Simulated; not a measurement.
Results of a calculation; reference values are marked as such.
All-electron atom: W2+ in [Xe] 4f14 5d4. Code: a radial shooting solver on a logarithmic mesh with Libxc functionals. Model: scalar-relativistic Kohn-Sham, PBE, spin-polarised, spherical densities, finite nucleus; open shells are filled with parallel spins first (spin-orbit coupling, left out, can overturn this in heavy ions); Fermi nuclear charge, rms radius 5.3658 fm.

Normalised radial functions P(r) = r R(r), r in bohr:

| r | 5s down | 5p up |
|---|---|---|
| 0.0006791 | 0.0483 | 0.0009 |
| 0.001054 | 0.0678 | 0.0018 |
| 0.001624 | 0.0928 | 0.0038 |
| 0.002522 | 0.1242 | 0.0079 |
| 0.003885 | 0.1578 | 0.0161 |
| 0.006032 | 0.1854 | 0.0327 |
| 0.009291 | 0.1868 | 0.0633 |
| 0.01443 | 0.1308 | 0.1162 |
| 0.02222 | -0.0075 | 0.1885 |
| 0.0345 | -0.2045 | 0.2501 |
| 0.05315 | -0.2959 | 0.2096 |
| 0.08252 | -0.0546 | -0.0323 |
| 0.1271 | 0.3721 | -0.3308 |
| 0.1974 | 0.2281 | -0.1957 |
| 0.304 | -0.5167 | 0.4009 |
| 0.472 | -0.3024 | 0.3683 |
| 0.7271 | 0.8526 | -0.5581 |
| 1.129 | 1.0664 | -1.0365 |
| 1.739 | 0.4195 | -0.6154 |
| 2.7 | 0.0540 | -0.1429 |
| 4.159 | 0.0017 | -0.0107 |
| 6.458 | 0.0000 | -0.0001 |

5s down: eigenvalue -93.930 eV, 4 radial nodes at r = 0.0218, 0.0872, 0.226, 0.531 bohr, <r> = 1.06 bohr, 90 % of the charge inside 1.53 bohr. 5p up: eigenvalue -60.108 eV, 3 radial nodes at r = 0.0790, 0.230, 0.572 bohr, <r> = 1.25 bohr, 90 % of the charge inside 1.83 bohr.

The run behind this needed 0.37 s (wall time) on one thread (processor not recorded).
